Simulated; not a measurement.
Results at the PBE0-D4/def2-TZVP geometry: size of the dipole moment (ωB97M-V/def2-TZVPP) 3.76 D; LUMO energy (ωB97M-V/def2-TZVPP) -0.26 eV; HOMO energy (B3LYP/def2-TZVPP) -7.21 eV.

Question: Which molecule gave them?
A. `O=[C]1[O][GeH2]1`
B. `C/C=C/I`
C. `OC([SiH3])BF`
D. `O[C@H]1[SiH2][Sn@H]1[OH]`

Answer: A. The others give `OC([SiH3])BF`: 2.50, 1.16, -7.63; `C/C=C/I`: 1.90, 1.46, -6.56; `O[C@H]1[SiH2][Sn@H]1[OH]`: 1.44, 0.56, -5.84.

B3LYP here is the variant with VWN-RPA as its local correlation; programs differ in this.

Wall-clock times of runs on species here: PBE0-D4/def2-TZVP vibrational analysis (2 runs), 93 s to 3.4 min each. They ran on 2 to 4 threads of Arm Neoverse V1 or Intel Xeon at 2.5 GHz. Shared hosts; development build.
